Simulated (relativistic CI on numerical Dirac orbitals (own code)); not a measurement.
## Electric-dipole transitions in Bh I

These numbers are calculated, not measured: Dirac-Coulomb-Breit CI, orbitals from a KLI potential per configuration, model QED (radiative potential, 1s self-energy scaled to tabulated hydrogen-like ionisation energies), valence Slater integrals scaled by 0.85, P86 correlation energy added to each configuration (own radial code, finite nucleus).

Configurations in the expansion (outside the closed core [Rn] 5f14): 6d⁵7s², 6d⁶7s, 6d⁷, 6d⁵7s7p, 6d⁴7s²7p, 6d⁵7s7d, 6d⁴7s²8s, 6d⁶7p, 6d⁴7s²8p, 6d⁴7s²7d, 6d⁴7s²9s, 6d⁴7s²6f, 6d⁴7s²9p. Double excitations out of closed p, d and f shells are left out; levels of such configurations are missing from the list, as are those of other unlisted configurations, and high levels can miss mixing partners.

```tsv
λ vac (nm)	Lower	Upper	A (s⁻¹)	log gf	S velocity/length
203.42	6d⁵7s² ⁶S5/2 [1]	6d⁵7s7p ⁶F°7/2 [193]	1.60e+07	-1.10	0.81
203.85	6d⁵7s² ⁶S5/2 [1]	6d⁵7s7p ⁶P°3/2 [190]	1.80e+08	-0.35	0.64
211.39	6d⁵7s² ⁶S5/2 [1]	6d⁵7s7p ⁶P°3/2 [170]	1.70e+08	-0.34	0.84
216.18	6d⁵7s² ⁶S5/2 [1]	6d⁴7s²7p ⁴F°5/2 [158]	5.33e+07	-0.65	1.02
217.26	6d⁵7s² ⁶S5/2 [1]	6d⁵7s7p ⁶P°7/2 [155]	1.50e+08	-0.07	0.83
221.91	6d⁵7s² ⁶S5/2 [1]	6d⁴7s²7p ⁴G°7/2 [149]	1.65e+07	-1.01	0.67
222.09	6d⁵7s² ⁶S5/2 [1]	6d⁴7s²7p ⁴G°5/2 [148]	6.47e+07	-0.54	0.85
223.31	6d⁵7s² ⁶S5/2 [1]	6d⁵7s7p ⁶G°7/2 [145]	2.53e+07	-0.82	0.70
228.13	6d⁵7s² ⁶S5/2 [1]	6d⁴7s²7p ⁴G°5/2 [137]	2.15e+07	-1.00	0.89
228.94	6d⁵7s² ⁶S5/2 [1]	6d⁴7s²7p ²G°7/2 [134]	1.19e+08	-0.13	0.81
229.35	6d⁵7s² ⁶S5/2 [1]	6d⁴7s²7p ⁴F°5/2 [132]	2.55e+07	-0.92	0.75
230.90	6d⁵7s² ⁶S5/2 [1]	6d⁴7s²7p ⁶P°7/2 [131]	3.58e+07	-0.64	0.50
233.78	6d⁵7s² ⁶S5/2 [1]	6d⁴7s²7p ⁴D°5/2 [128]	6.30e+07	-0.51	0.86
234.90	6d⁵7s² ⁶S5/2 [1]	6d⁴7s²7p ⁴P°3/2 [127]	1.18e+08	-0.41	0.98
236.95	6d⁵7s² ⁶S5/2 [1]	6d⁵7s7p ⁶P°7/2 [125]	8.73e+07	-0.23	0.71
238.28	6d⁵7s² ⁶S5/2 [1]	6d⁵7s7p ⁶P°5/2 [123]	5.81e+07	-0.53	0.80
239.47	6d⁵7s² ⁶S5/2 [1]	6d⁵7s7p ⁶D°3/2 [122]	2.78e+07	-1.02	0.89
243.18	6d⁵7s² ⁶S5/2 [1]	6d⁵7s7p ⁶G°5/2 [114]	4.37e+07	-0.63	0.99
244.45	6d⁴7s²7p ⁴D°1/2 [2]	6d⁴7s²7d ⁴F3/2 [180]	1.51e+08	-0.27	0.67
246.31	6d⁵7s² ²F5/2 [3]	6d⁴7s²7p ²F°5/2 [196]	4.01e+07	-0.66	0.81
247.51	6d⁵7s² ²F5/2 [3]	6d⁵7s7p ⁶F°7/2 [193]	6.62e+07	-0.31	0.88
250.68	6d⁵7s² ⁶S5/2 [1]	6d⁴7s²7p ⁴D°7/2 [106]	2.07e+07	-0.81	0.72
252.67	6d⁵7s² ²F5/2 [3]	6d⁴7s²7p ⁴G°7/2 [183]	1.28e+07	-1.01	0.85
252.81	6d⁵7s² ²F5/2 [3]	6d⁴7s²7p ⁴D°3/2 [182]	3.93e+07	-0.82	0.86
256.51	6d⁵7s² ⁶S5/2 [1]	6d⁵7s7p ⁶P°3/2 [103]	1.99e+07	-1.10	1.42
258.52	6d⁵7s² ⁶S5/2 [1]	6d⁴7s²7p ²F°5/2 [100]	3.03e+07	-0.74	0.97
260.85	6d⁵7s² ⁶S5/2 [1]	6d⁴7s²7p ⁴D°7/2 [98]	3.13e+07	-0.59	0.63
261.78	6d⁵7s² ²F5/2 [3]	6d⁴7s²7p ⁴D°3/2 [166]	3.72e+07	-0.82	0.65
262.25	6d⁵7s² ²F5/2 [3]	6d⁴7s²7p ⁴P°5/2 [164]	4.08e+07	-0.60	0.87
264.72	6d⁵7s² ²F5/2 [3]	6d⁵7s7p ⁶P°7/2 [160]	3.46e+07	-0.54	0.74
277.01	6d⁴7s²7p ⁴P°1/2 [4]	6d⁴7s²8s ⁶D3/2 [167]	4.62e+07	-0.67	0.53
285.18	6d⁵7s² ⁶S5/2 [1]	6d⁴7s²7p ⁴P°5/2 [78]	2.56e+07	-0.73	1.17
290.77	6d⁵7s² ⁶S5/2 [1]	6d⁴7s²7p ⁴P°3/2 [75]	1.50e+07	-1.12	1.23
292.31	6d⁴7s²7p ⁶F°3/2 [6]	6d⁴7s²8s ⁶D3/2 [167]	4.94e+07	-0.60	0.50
307.47	6d⁵7s² ⁶S5/2 [1]	6d⁴7s²7p ⁴F°7/2 [64]	6.04e+06	-1.16	1.29
307.80	6d⁵7s² ⁴P3/2 [5]	6d⁴7s²7p ⁴D°5/2 [146]	2.26e+07	-0.72	0.63
340.54	6d⁶7s ⁶D9/2 [20]	6d⁵7s7p ⁶G°11/2 [199]	1.20e+07	-0.60	0.92
344.30	6d⁶7s ⁶D9/2 [20]	6d⁵7s7p ⁶G°9/2 [194]	2.71e+07	-0.32	0.68
378.35	6d⁶7s ⁶D9/2 [20]	6d⁵7s7p ⁶F°9/2 [161]	1.18e+07	-0.60	0.77
379.60	6d⁶7s ⁶D9/2 [20]	6d⁵7s7p ⁶P°7/2 [160]	7.15e+07	0.09	0.58
397.71	6d⁶7s ⁶D9/2 [20]	6d⁵7s7p ⁶F°11/2 [153]	2.03e+07	-0.24	0.98
400.57	6d⁴7s²7p ⁶P°3/2 [29]	6d⁴7s²7d ⁴F5/2 [184]	1.14e+08	0.22	0.55
410.37	6d⁵7s² ⁴P3/2 [5]	6d⁴7s²7p ⁴D°5/2 [88]	7.98e+06	-0.92	0.64
410.88	6d⁵7s² ⁴G11/2 [11]	6d⁵7s7p ⁶G°13/2 [104]	9.58e+06	-0.47	0.76
568.87	6d⁶7s ⁶D9/2 [20]	6d⁴7s²7p ⁴G°11/2 [93]	4.38e+06	-0.59	1.46
```

Terms are leading LS components. Brackets give the number of a level in order of energy, since labels repeat. The list gives strong lines, with weight on those to low levels, among the lowest 200 of 2651 levels, so that lines to higher ones, which can be the strongest, are missing, and without lines across small gaps between configurations, and without 62 lines that miss the measured interval by over 3.5 %, start from a term whose rates miss tabulated ones by over 60 %, have gauges far apart or, lacking measured levels, span too small a gap for the errors found; lines with a level outside our table were not tested and can miss by more. Levels whose partners in the same complex of configurations lie outside the list can be far off, and so can their lines. Rates are taken at the computed energies, electric ones in the length gauge. A velocity-to-length ratio far from 1 marks an uncertain rate.

For a near-neutral ion this model can misplace configurations by up to about 10,000 cm⁻¹ (more where the count of f electrons changes) and terms by 10 to 25 % of their spread. Rates follow the energies as ν³ (E1, M1) or ν⁵ (E2), so they and the lifetimes can be off by large factors. The fine structure of a lone outer electron comes out too small, for d and f at times inverted, and misplaced configurations move strength between like terms.

LS names give the leading component of a level, which can be under half, so a name can repeat, a term be missing and a line seem to break the LS rules.

The run behind this took 4.3 s of wall time on one thread of Intel Xeon Platinum 8375C (Ice Lake). The host was shared, so the time is rough.
